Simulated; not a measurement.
# Ligand exchange: Cd(CH3)(OH) + In(CH3)(OH)2 → Cd(OH)2 + In(CH3)2(OH)

Gas-phase species: Cd(CH3)(OH), singlet; In(CH3)(OH)2, singlet; Cd(OH)2, singlet; In(CH3)2(OH), singlet. The partners trade CH3 for OH: Cd–CH3 and In–OH bonds give way to Cd–OH and In–CH3.

Shapes, held fixed at every level: PBE0-D4/def2-TZVP. Flexible molecules stand in one conformer, not always the lowest. Programs: an electronic-structure code. Electronic energies: no zero-point or thermal term.

| level | kind | ΔE (kJ/mol) | less CCSD(T)/def2-TZVPP |
| --- | --- | --- | --- |
| SPW92/def2-TZVPP | LDA | +43.4 | +2.5 |
| r2SCAN-D4/def2-TZVPP | meta-GGA | +40.7 | -0.2 |
| BHLYP-D4/def2-TZVPP | global hybrid | +40.2 | -0.7 |
| wB97X-V/def2-TZVPP | range-separated hybrid | +38.7 | -2.2 |
| MP2/def2-SVP | perturbation theory | +50.6 | +9.7 |
| MP2/def2-TZVPP | perturbation theory | +46.5 | +5.6 |
| CCSD/def2-SVP | coupled cluster or CI | +42.7 | +1.8 |
| CCSD(T)/def2-TZVPP | coupled cluster or CI | +40.9 | 0.0 |

The highest level, CCSD(T)/def2-TZVPP, gives ΔE = +40.9 kJ/mol; the levels span +38.7 to +50.6. The column of differences is taken from that level and isn't an error. No measured value is set beside it here. For atoms past krypton def2 sets carry core potentials with scalar relativity. Outer-core shells of Cd, In are correlated, in sets that cover them unevenly.

Time and hardware: 26 timed runs behind this (inputs of 5 to 11 atoms) took 0.3 s to 2 min of wall time each (median 2.8 s), on 4 threads of AMD EPYC 9R45 or Arm Neoverse V2 (where recorded). Some hosts were shared, and the program was a development build.
